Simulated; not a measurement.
C2H6BGaO (`[BH]1CO[CH2][GaH]1`). The species carries charge 0 and has multiplicity 1.

```xyz
11

B    -0.601    0.113   -1.324
C    -0.484    1.156   -0.248
O     0.018    0.974    0.986
C     0.467   -0.363    1.309
Ga    0.155   -1.512   -0.311
H    -1.068    0.423   -2.375
H     0.449    1.012   -1.153
H    -0.810    2.193   -0.348
H    -0.089   -0.672    2.200
H     1.517   -0.278    1.607
H     0.446   -3.046   -0.343
```

**Question.** What are the harmonic wavenumbers in cm⁻¹ at PBE0-D4/def2-TZVP (finite differences of forces, unscaled)? (Best estimate.)

**Answer.** The program gave: 153, 326, 347, 404, 440, 542, 570, 592, 630, 698, 723, 863, 934, 1053, 1100, 1171, 1209, 1224, 1319, 1392, 1454, 1945, 1988, 2666, 3046, 3091, 3131.

**Question.** Is this a minimum?

**Answer.** Yes, all 27 modes are real.

**Question.** Give the ideal-gas thermochemistry at 298.15 K and 1 bar (rigid rotor, harmonic oscillator; point group C1, symmetry number 1).

**Answer.** Zero-point energy 197.5 kJ/mol; H(298) − E = 215.5 kJ/mol; entropy 322.1 J/(mol·K), of which translation 169.2, rotation 111.1, vibration 41.8; G(298) − E = 119.5 kJ/mol.

**Question.** And at 400, 500, 600, 800 and 1000 K?

**Answer.** 
```csv
T (K),H − E (kJ/mol),S (J/mol/K),G − E (kJ/mol)
400,227.3,355.8,84.9
500,241.1,386.5,47.8
600,256.6,414.9,7.7
800,291.9,465.4,-80.4
1000,331.2,509.1,-178.0
```

**Question.** Rotational constants (cm⁻¹)?

**Answer.** 0.2088, 0.09759, 0.06799.

Wall times of runs on this molecule (11 atoms): PBE0-D4/def2-TZVP relaxation, 85 s; PBE0-D4/def2-TZVP vibrational analysis, 2.2 min. They ran on 4 threads of Intel Xeon Platinum 8581C. The hosts were shared, so the times are rough. The program was a development build.
